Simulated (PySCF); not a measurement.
CH$_{7}$BO$_{2}$Si, singlet, geometry from GFN2-xTB; HF/6-31G, IEF-PCM(2-propanol) (PySCF).

PySCF was given this input:
```python
from pyscf import gto, scf, solvent

mol = gto.M(
    atom='''
B     0.212954    0.217762    0.890000
C     0.078984   -0.516006    2.306541
H    -0.268344   -1.538722    2.200944
H    -0.627937    0.007312    2.947927
H     1.030737   -0.539163    2.833915
O     0.729756    1.469888    0.772616
H     1.011945    1.887124    1.585558
O    -0.193841   -0.397704   -0.221811
Si   -0.398025   -0.370936   -1.823035
H     0.054877    0.872107   -2.448473
H    -1.839955   -0.552177   -1.997479
H     0.385029   -1.513632   -2.295587
''',
    basis='6-31g',
    charge=0,
    spin=0,
    verbose=4,
)

mf = scf.RHF(mol)
mf = mf.PCM()
mf.with_solvent.method = 'IEF-PCM'
mf.with_solvent.eps = 19.264
mf.with_solvent.vdw_scale = 1.4
mf.kernel()
```

Problem. Write the output that PySCF gives for this input, abridged.

Solution. 
```
PySCF version 2.14.0

[INPUT] verbose = 4
[INPUT] num. atoms = 12
[INPUT] num. electrons = 48
[INPUT] charge = 0
[INPUT] spin (= nelec alpha-beta = 2S) = 0
[INPUT] symmetry False subgroup None
[INPUT] Mole.unit = angstrom
[INPUT] Symbol           X                Y                Z      unit          X                Y                Z       unit  Magmom
[...]
nuclear repulsion = 220.32611859334
number of shells = 41
number of NR pGTOs = 162
number of NR cGTOs = 63
basis = 6-31g
ecp = {}

******** <class 'pyscf.solvent._attach_solvent.PCMRHF'> ********
method = PCMRHF
initial guess = minao
damping factor = 0
level_shift factor = 0
DIIS = <class 'pyscf.scf.diis.CDIIS'>
diis_start_cycle = 1
diis_space = 8
diis_damp = 0
SCF conv_tol = 1e-09
SCF conv_tol_grad = None
SCF max_cycles = 50
direct_scf = True
direct_scf_tol = 1e-13
******** <class 'pyscf.solvent.pcm.PCM'> (In testing) ********

WARN: PCM is an experimental feature. It is still in testing.
Features and APIs may be changed in the future.

lebedev_order = 29 (302 grids per sphere)
eps = 19.264
frozen = False
Set gradient conv threshold to 3.16228e-05
Initial guess from minao.
PCM E_diel = -0.000101214403794531
Solvent Energy = -0.000101214403794531
init E= -505.951748169659
[...]
PCM E_diel = -0.00786562867553114
Solvent Energy = -0.00786562867553114
cycle= 1 E= -505.184127038238  delta_E= 0.768  |g|= 0.628  |ddm|= 2.93
[...]
PCM E_diel = -0.00485087316792697
Solvent Energy = -0.00485087316792697
cycle= 2 E= -505.256512260067  delta_E= -0.0724  |g|= 0.35  |ddm|= 0.773
[...]
PCM E_diel = -0.00551742567005002
Solvent Energy = -0.00551742567005002
cycle= 3 E= -505.279184617739  delta_E= -0.0227  |g|= 0.0478  |ddm|= 0.267
[...]
PCM E_diel = -0.00538437321559112
Solvent Energy = -0.00538437321559112
cycle= 4 E= -505.280006256216  delta_E= -0.000822  |g|= 0.00778  |ddm|= 0.0864
[...]
PCM E_diel = -0.00537672158029446
Solvent Energy = -0.00537672158029446
cycle= 5 E= -505.280024494819  delta_E= -1.82e-05  |g|= 0.00322  |ddm|= 0.0124
[...]
PCM E_diel = -0.00537582012392905
Solvent Energy = -0.00537582012392905
cycle= 6 E= -505.280027516578  delta_E= -3.02e-06  |g|= 0.000632  |ddm|= 0.00503
[...]
PCM E_diel = -0.00537404063275495
Solvent Energy = -0.00537404063275495
cycle= 7 E= -505.280027731146  delta_E= -2.15e-07  |g|= 0.00019  |ddm|= 0.00148
[...]
PCM E_diel = -0.00537348133793665
Solvent Energy = -0.00537348133793665
cycle= 8 E= -505.280027752551  delta_E= -2.14e-08  |g|= 5.65e-05  |ddm|= 0.000428
[...]
PCM E_diel = -0.00537330700055244
Solvent Energy = -0.00537330700055244
cycle= 9 E= -505.280027754735  delta_E= -2.18e-09  |g|= 1.05e-05  |ddm|= 0.000151
[...]
PCM E_diel = -0.00537330061619498
Solvent Energy = -0.00537330061619498
cycle= 10 E= -505.280027754823  delta_E= -8.79e-11  |g|= 2.31e-06  |ddm|= 2.83e-05
[...]
PCM E_diel = -0.00537330471152698
Solvent Energy = -0.00537330471152698
Extra cycle  E= -505.280027754826  delta_E= -3.07e-12  |g|= 9.83e-07  |ddm|= 4.34e-06
converged SCF energy = -505.280027754826
```
